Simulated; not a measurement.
Consider the cleavage of the Si–Si bond: `C[SiH](Cl)[SiH2]O` + HI → `O[SiH2]I` + `C[SiH2]Cl`.

Calculated with an electronic-structure code (gas phase, PBE0-D4/def2-TZVP geometries, no zero-point term in ΔE). CCSD(T)/CBS is the MP2 limit (def2-TZVPP, def2-QZVPP) plus CCSD(T) − MP2 in def2-TZVPP, frozen cores. Functionals use def2-TZVPP. Elements past krypton have def2 core potentials. For I outer-core shells are correlated without core-valence functions, which leaves a few kJ/mol of doubt a bond. One conformer a species, not always the lowest.

`C[SiH](Cl)[SiH2]O`:

Cartesian coordinates in Å:
```
C -1.209 1.326 -0.721
Si 0.500 0.634 -0.452
Cl 1.030 -0.473 -2.140
Si 0.659 -0.954 1.270
O -0.013 -2.364 0.729
H -1.238 1.945 -1.620
H -1.940 0.523 -0.826
H -1.497 1.944 0.134
H 1.496 1.734 -0.341
H 2.091 -1.126 1.648
H -0.108 -0.564 2.480
H 0.229 -2.627 -0.162
```

HI:

Z-matrix (Å, degrees):
```
I
H 1 1.610
```

`O[SiH2]I`:

```xyz
6

O    -0.992    0.345    0.852
Si    0.155   -0.367   -0.071
I     0.632    0.948   -2.077
H    -0.850    1.248    1.138
H     1.449   -0.501    0.639
H    -0.394   -1.673   -0.481
```

`C[SiH2]Cl`:

Z-matrix (Å, degrees):
```
C
Si 1 1.857
H 1 1.092 2 110.8
H 1 1.094 2 110.0 3 119.8
H 1 1.092 2 110.8 3 -120.4
Cl 2 2.062 1 109.6 3 60.1
H 2 1.483 1 111.6 3 178.7
H 2 1.483 1 111.5 3 -58.5
```

(1) Is it downhill or uphill in electronic energy at CCSD(T)/CBS, and by how much? (Estimate.)

(2) What do these levels give: ωB97M-V, B2PLYP, PBE, r2SCAN, HF/CBS(def2), CCSD/CBS(def2)? (An estimate is asked.)

Largest T1 diagnostic among the species: 0.011.

Results:

(1) The calculation gave: Downhill: ΔE = -24.8 kcal/mol.

(2) The program gave: ωB97M-V -24.7, B2PLYP -25.0, PBE -21.8, r2SCAN -24.1, HF/CBS(def2) -28.5, CCSD/CBS(def2) -25.2 kcal/mol.

From PBE to PBE0 (25 % exact exchange), in def2-TZVPP and without D4, ΔE moves by −1.5 kcal/mol. In def2-TZVPP, CCSD(T) changes the Hartree–Fock value by +5.0 kcal/mol (the triples alone add +0.4 kcal/mol) and MP2 changes it by +1.8 kcal/mol. The D4 term adds +1.5 kcal/mol with B3LYP and +0.9 kcal/mol with PBE0; it sums over pairs of atoms, weighted by their polarisabilities, and B3LYP, whose exchange is more repulsive, gets the larger term.

B3LYP here is the variant with VWN-RPA as its local correlation; programs differ in this.

Wall-clock times of runs on species here (2 to 12 atoms): CCSD(T)/def2-QZVPP single point, 2.6 s on 2 threads; PBE0-D4/def2-TZVPP single point (4 runs), 0.35 to 14 s each on 2 to 4 threads; wB97M-V/def2-TZVPP single point (4 runs), 1.2 to 20 s each on 2 to 4 threads; MP2/def2-QZVPP single point (3 runs), 19 to 31 s each on 2 to 4 threads; CCSD(T)/def2-TZVPP single point (4 runs), 0.8 s to 4.7 min each on 2 to 4 threads; PBE0-D4/def2-TZVP vibrational analysis (3 runs), 3.6 s to 1.7 min each on 2 threads. They ran on AMD EPYC or Arm Neoverse V1 (where recorded). Some hosts were shared, and the program was a development build.
